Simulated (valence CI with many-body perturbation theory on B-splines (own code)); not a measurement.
The numbers below are computed, except where a source is named.
# Basis-set convergence for Ts¹⁰³⁺

Method: relativistic CI+MBPT: four valence electrons over a frozen Dirac-Fock core [Ne], a basis of 9 s, 9 p, 8 d, 6 f, 3 g, 1 h functions for each j, with the one-electron correlation potential Σ1, the two-electron term Σ2, the three-electron term Σ3, Breit, model QED; selected CI, second order for the rest, scaled by the run's own slope (own B-spline code, finite nucleus).

No measured spectrum was set against this ion. As an estimate, large intervals hold to a few tenths of a per cent, small ones and those within an open d or f shell to about a per cent. The start configuration was taken from a lighter ion of the sequence.

The reference run has the lowest level (3s^2 3p1/2^2) J=0 and an ionisation energy of 21951.8 eV. Its largest variational space holds 20000 state functions.

Levels are named by their leading jj configuration (3d3/2^4 stands for four electrons in 3d with j = 3/2), which in mixed levels can hold well under half, so a name can repeat and another be missing.

Changed runs:
A. basis 6 s, 6 p, 5 d, 3 f, 1 g
B. basis 5 s, 5 p, 4 d, 2 f

Excitation energies of the reference run in Ry, and shifts in cm⁻¹:

| Level | Reference | A | B |
| --- | --- | --- | --- |
| (3s^2 3p1/2 3p3/2) J=1 | 284.18 | +180 | -140 |
| (3s^2 3p1/2 3p3/2) J=2 | 285.10 | +332 | +317 |
| (3s 3p1/2^2 3p3/2) J=2 | 308.47 | +175 | -190 |
| (3s 3p1/2^2 3p3/2) J=1 | 311.53 | +216 | +57 |
| (3s^2 3p1/2 3d3/2) J=2 | 313.08 | +416 | +452 |
| (3s^2 3p1/2 3d3/2) J=1 | 320.25 | +631 | +1491 |
| (3s 3p1/2^2 3d3/2) J=1 | 338.17 | +271 | +63 |
| (3s 3p1/2^2 3d3/2) J=2 | 339.28 | +409 | +571 |
| (3s^2 3p1/2 3d5/2) J=2 | 364.73 | +456 | +671 |
| (3s^2 3p1/2 3d5/2) J=3 | 365.14 | +629 | +1186 |
| (3s 3p1/2^2 3d5/2) J=3 | 389.12 | +428 | +432 |
| (3s 3p1/2^2 3d5/2) J=2 | 391.27 | +597 | +1166 |
| Ionisation energy (eV) | 21951.8 | +0.001 | -0.11 |

Cost: 3 timed runs behind this took 8.7 to 26 s of wall time each, on one thread of Arm Neoverse V2. The hosts were shared with other jobs.
